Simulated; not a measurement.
**Molecular dynamics of BCl2H4NO**

Input file:

```yaml
crystal:
  periodic: [false, false, false]
  atoms:
    - { symbol: B, position_ang: [0.174221, 0.392191, 0.148709] }
    - { symbol: O, position_ang: [-0.110944, -0.220039, 1.595095] }
    - { symbol: H, position_ang: [-1.025588, -0.550688, 1.653015] }
    - { symbol: Cl, position_ang: [1.656434, -0.362509, -0.566542] }
    - { symbol: Cl, position_ang: [-1.36363, 0.25909, -0.850515] }
    - { symbol: "N", position_ang: [0.37208, 1.806214, 0.743088] }
    - { symbol: H, position_ang: [1.330662, 2.148285, 0.742876] }
    - { symbol: H, position_ang: [-0.251644, 2.525907, 0.387282] }
    - { symbol: H, position_ang: [-0.02959, 0.923949, 1.778992] }
basis:
  gaussian: { orbitals: "6-31G*" }
hamiltonian:
  xc: r2scan
  dispersion: d4
md:
  timestep: 0.5
  n_steps: 100
  ensemble: nve
  temperature: 300.0
  initial_velocities: maxwell_boltzmann
  seed: 7948
```

Run as:

```bash
$ dft run input.yaml --threads 2 --pin off --max-ram 3072MiB --backend cpu --events-out ev --progress --plain --runs-dir out
```

It starts at the highest image of a converged band, a first-order saddle point between two minima.

Output, in part (one step line in 2, the closing report, with atoms numbered from 0):

```
md step     0: t =     0.00 fs  T =   300.0 K  F+E_penalty+E_count = -29321.93078988 eV  E_kin = 0.271446 eV  conserved = -29321.65934388 eV  (29 SCF iters)
md step     2: t =     1.00 fs  T =   283.5 K  F+E_penalty+E_count = -29321.91549200 eV  E_kin = 0.256512 eV  conserved = -29321.65898045 eV  (32 SCF iters)
md step     4: t =     2.00 fs  T =   254.1 K  F+E_penalty+E_count = -29321.88840368 eV  E_kin = 0.229894 eV  conserved = -29321.65850949 eV  (32 SCF iters)
md step     6: t =     3.00 fs  T =   240.3 K  F+E_penalty+E_count = -29321.87605563 eV  E_kin = 0.217456 eV  conserved = -29321.65859946 eV  (32 SCF iters)
md step     8: t =     4.00 fs  T =   237.1 K  F+E_penalty+E_count = -29321.87362936 eV  E_kin = 0.214545 eV  conserved = -29321.65908414 eV  (31 SCF iters)
md step    10: t =     5.00 fs  T =   215.7 K  F+E_penalty+E_count = -29321.85440100 eV  E_kin = 0.195206 eV  conserved = -29321.65919491 eV  (32 SCF iters)
md step    12: t =     6.00 fs  T =   171.2 K  F+E_penalty+E_count = -29321.81357066 eV  E_kin = 0.154938 eV  conserved = -29321.65863310 eV  (32 SCF iters)
md step    14: t =     7.00 fs  T =   137.2 K  F+E_penalty+E_count = -29321.78240052 eV  E_kin = 0.124096 eV  conserved = -29321.65830429 eV  (32 SCF iters)
md step    16: t =     8.00 fs  T =   132.5 K  F+E_penalty+E_count = -29321.77864666 eV  E_kin = 0.119865 eV  conserved = -29321.65878168 eV  (32 SCF iters)
md step    18: t =     9.00 fs  T =   130.4 K  F+E_penalty+E_count = -29321.77713046 eV  E_kin = 0.117996 eV  conserved = -29321.65913442 eV  (29 SCF iters)
md step    20: t =    10.00 fs  T =   109.4 K  F+E_penalty+E_count = -29321.75778790 eV  E_kin = 0.098989 eV  conserved = -29321.65879843 eV  (33 SCF iters)
md step    22: t =    11.00 fs  T =    88.5 K  F+E_penalty+E_count = -29321.73846018 eV  E_kin = 0.080120 eV  conserved = -29321.65834016 eV  (32 SCF iters)
md step    24: t =    12.00 fs  T =    95.5 K  F+E_penalty+E_count = -29321.74479611 eV  E_kin = 0.086374 eV  conserved = -29321.65842190 eV  (32 SCF iters)
md step    26: t =    13.00 fs  T =   125.2 K  F+E_penalty+E_count = -29321.77223121 eV  E_kin = 0.113303 eV  conserved = -29321.65892793 eV  (33 SCF iters)
md step    28: t =    14.00 fs  T =   147.7 K  F+E_penalty+E_count = -29321.79274957 eV  E_kin = 0.133648 eV  conserved = -29321.65910167 eV  (31 SCF iters)
md step    30: t =    15.00 fs  T =   153.8 K  F+E_penalty+E_count = -29321.79776337 eV  E_kin = 0.139145 eV  conserved = -29321.65861851 eV  (33 SCF iters)
md step    32: t =    16.00 fs  T =   171.8 K  F+E_penalty+E_count = -29321.81381217 eV  E_kin = 0.155477 eV  conserved = -29321.65833559 eV  (32 SCF iters)
md step    34: t =    17.00 fs  T =   217.6 K  F+E_penalty+E_count = -29321.85570761 eV  E_kin = 0.196884 eV  conserved = -29321.65882365 eV  (33 SCF iters)
md step    36: t =    18.00 fs  T =   262.9 K  F+E_penalty+E_count = -29321.89710692 eV  E_kin = 0.237883 eV  conserved = -29321.65922427 eV  (30 SCF iters)
md step    38: t =    19.00 fs  T =   283.0 K  F+E_penalty+E_count = -29321.91504475 eV  E_kin = 0.256089 eV  conserved = -29321.65895595 eV  (33 SCF iters)
md step    40: t =    20.00 fs  T =   293.0 K  F+E_penalty+E_count = -29321.92360881 eV  E_kin = 0.265105 eV  conserved = -29321.65850378 eV  (33 SCF iters)
md step    42: t =    21.00 fs  T =   319.8 K  F+E_penalty+E_count = -29321.94794855 eV  E_kin = 0.289398 eV  conserved = -29321.65855034 eV  (33 SCF iters)
md step    44: t =    22.00 fs  T =   360.5 K  F+E_penalty+E_count = -29321.98523173 eV  E_kin = 0.326181 eV  conserved = -29321.65905030 eV  (33 SCF iters)
md step    46: t =    23.00 fs  T =   385.2 K  F+E_penalty+E_count = -29322.00778379 eV  E_kin = 0.348552 eV  conserved = -29321.65923192 eV  (31 SCF iters)
md step    48: t =    24.00 fs  T =   384.4 K  F+E_penalty+E_count = -29322.00653768 eV  E_kin = 0.347804 eV  conserved = -29321.65873327 eV  (32 SCF iters)
md step    50: t =    25.00 fs  T =   387.2 K  F+E_penalty+E_count = -29322.00880781 eV  E_kin = 0.350390 eV  conserved = -29321.65841736 eV  (31 SCF iters)
md step    52: t =    26.00 fs  T =   411.9 K  F+E_penalty+E_count = -29322.03155887 eV  E_kin = 0.372711 eV  conserved = -29321.65884796 eV  (32 SCF iters)
md step    54: t =    27.00 fs  T =   433.7 K  F+E_penalty+E_count = -29322.05168532 eV  E_kin = 0.392465 eV  conserved = -29321.65922012 eV  (33 SCF iters)
md step    56: t =    28.00 fs  T =   429.7 K  F+E_penalty+E_count = -29322.04775840 eV  E_kin = 0.388781 eV  conserved = -29321.65897776 eV  (33 SCF iters)
md step    58: t =    29.00 fs  T =   413.2 K  F+E_penalty+E_count = -29322.03243587 eV  E_kin = 0.373890 eV  conserved = -29321.65854567 eV  (32 SCF iters)
md step    60: t =    30.00 fs  T =   410.3 K  F+E_penalty+E_count = -29322.02979142 eV  E_kin = 0.371225 eV  conserved = -29321.65856614 eV  (32 SCF iters)
md step    62: t =    31.00 fs  T =   419.6 K  F+E_penalty+E_count = -29322.03871764 eV  E_kin = 0.379704 eV  conserved = -29321.65901355 eV  (31 SCF iters)
md step    64: t =    32.00 fs  T =   415.1 K  F+E_penalty+E_count = -29322.03480173 eV  E_kin = 0.375636 eV  conserved = -29321.65916591 eV  (31 SCF iters)
md step    66: t =    33.00 fs  T =   388.9 K  F+E_penalty+E_count = -29322.01056594 eV  E_kin = 0.351861 eV  conserved = -29321.65870453 eV  (32 SCF iters)
md step    68: t =    34.00 fs  T =   367.7 K  F+E_penalty+E_count = -29321.99113663 eV  E_kin = 0.332717 eV  conserved = -29321.65841957 eV  (32 SCF iters)
md step    70: t =    35.00 fs  T =   368.2 K  F+E_penalty+E_count = -29321.99189700 eV  E_kin = 0.333110 eV  conserved = -29321.65878663 eV  (31 SCF iters)
md step    72: t =    36.00 fs  T =   369.4 K  F+E_penalty+E_count = -29321.99335292 eV  E_kin = 0.334250 eV  conserved = -29321.65910242 eV  (32 SCF iters)
md step    74: t =    37.00 fs  T =   352.2 K  F+E_penalty+E_count = -29321.97753857 eV  E_kin = 0.318643 eV  conserved = -29321.65889553 eV  (29 SCF iters)
md step    76: t =    38.00 fs  T =   328.5 K  F+E_penalty+E_count = -29321.95576321 eV  E_kin = 0.297262 eV  conserved = -29321.65850153 eV  (32 SCF iters)
md step    78: t =    39.00 fs  T =   322.4 K  F+E_penalty+E_count = -29321.95025281 eV  E_kin = 0.291758 eV  conserved = -29321.65849476 eV  (31 SCF iters)
md step    80: t =    40.00 fs  T =   334.0 K  F+E_penalty+E_count = -29321.96114287 eV  E_kin = 0.302221 eV  conserved = -29321.65892201 eV  (30 SCF iters)
md step    82: t =    41.00 fs  T =   337.9 K  F+E_penalty+E_count = -29321.96486409 eV  E_kin = 0.305753 eV  conserved = -29321.65911073 eV  (30 SCF iters)
md step    84: t =    42.00 fs  T =   323.7 K  F+E_penalty+E_count = -29321.95160514 eV  E_kin = 0.292900 eV  conserved = -29321.65870489 eV  (32 SCF iters)
md step    86: t =    43.00 fs  T =   314.6 K  F+E_penalty+E_count = -29321.94310809 eV  E_kin = 0.284670 eV  conserved = -29321.65843811 eV  (32 SCF iters)
md step    88: t =    44.00 fs  T =   326.1 K  F+E_penalty+E_count = -29321.95385937 eV  E_kin = 0.295107 eV  conserved = -29321.65875276 eV  (32 SCF iters)
md step    90: t =    45.00 fs  T =   340.7 K  F+E_penalty+E_count = -29321.96731515 eV  E_kin = 0.308287 eV  conserved = -29321.65902805 eV  (31 SCF iters)
md step    92: t =    46.00 fs  T =   341.0 K  F+E_penalty+E_count = -29321.96742586 eV  E_kin = 0.308537 eV  conserved = -29321.65888872 eV  (31 SCF iters)
md step    94: t =    47.00 fs  T =   334.8 K  F+E_penalty+E_count = -29321.96148554 eV  E_kin = 0.302900 eV  conserved = -29321.65858602 eV  (31 SCF iters)
md step    96: t =    48.00 fs  T =   340.2 K  F+E_penalty+E_count = -29321.96641857 eV  E_kin = 0.307843 eV  conserved = -29321.65857524 eV  (32 SCF iters)
md step    98: t =    49.00 fs  T =   357.6 K  F+E_penalty+E_count = -29321.98246190 eV  E_kin = 0.323528 eV  conserved = -29321.65893365 eV  (32 SCF iters)
md step   100: t =    50.00 fs  T =   366.1 K  F+E_penalty+E_count = -29321.99033903 eV  E_kin = 0.331262 eV  conserved = -29321.65907706 eV  (29 SCF iters)
Total energy: -29321.99034605 eV, -1077.5632700586 hartree
Atom 0 at     0.245083     0.608812     0.115373 Å, force    -0.792621     0.047204    -0.812515 eV/Å
Atom 1 at    -0.146695    -0.488476     1.691186 Å, force     0.313139     0.563829     0.450729 eV/Å
Atom 2 at    -0.925067    -0.989234     1.422197 Å, force    -0.418214    -0.256907    -0.144605 eV/Å
Atom 3 at     1.608837    -0.343480    -0.521486 Å, force     0.524373    -0.208995     0.131569 eV/Å
Atom 4 at    -1.344192     0.262047    -0.830618 Å, force     0.154756     0.085512     0.568546 eV/Å
Atom 5 at     0.445096     1.967598     0.502136 Å, force     0.402466    -0.215256     0.105060 eV/Å
Atom 6 at     1.390727     2.307569     0.331755 Å, force    -0.271062     0.025074     0.218283 eV/Å
Atom 7 at    -0.250602     2.639648     0.207223 Å, force    -0.051462    -0.000969     0.074711 eV/Å
Atom 8 at    -0.408044     0.011240     2.497263 Å, force     0.138625    -0.039492    -0.591779 eV/Å
Dipole moment:    -0.259131     0.275723     0.769690 e Å
```

The run went to its last step. The conserved energy stayed within 0.12 meV per atom of its start (net change 0.03 meV per atom), so the integration is sound. A run of 0.05 ps of so small a system gives no equilibrium averages. The orbitals stay closed-shell, which can raise the energy where a bond breaks towards radicals; this wasn't checked here.

Between its relaxed ends the band would form O2–H9 and break B1–O2, N6–H9. These pairs go: O2–H9 1.16 → 0.98 Å, B1–O2 1.60 → 1.96 Å, N6–H9 1.42 → 2.92 Å. In the last frame they stand as after the step (other bonds may differ from the relaxed reactants and products). It ends as BCl2H2N + H2O. Pairs count as bonded within 1.25 times the sum of covalent radii (0.12 Å more for H–H).

Last frame:

```xyz
9
Properties=species:S:1:pos:R:3
B 0.245 0.609 0.115
O -0.147 -0.488 1.691
H -0.925 -0.989 1.422
Cl 1.609 -0.344 -0.521
Cl -1.344 0.262 -0.831
N 0.445 1.968 0.502
H 1.391 2.308 0.332
H -0.251 2.640 0.207
H -0.408 0.011 2.497
```

Run time: 5.2 min on 2 threads of Arm Neoverse V2, on a shared host, peak memory 0.15 GiB.
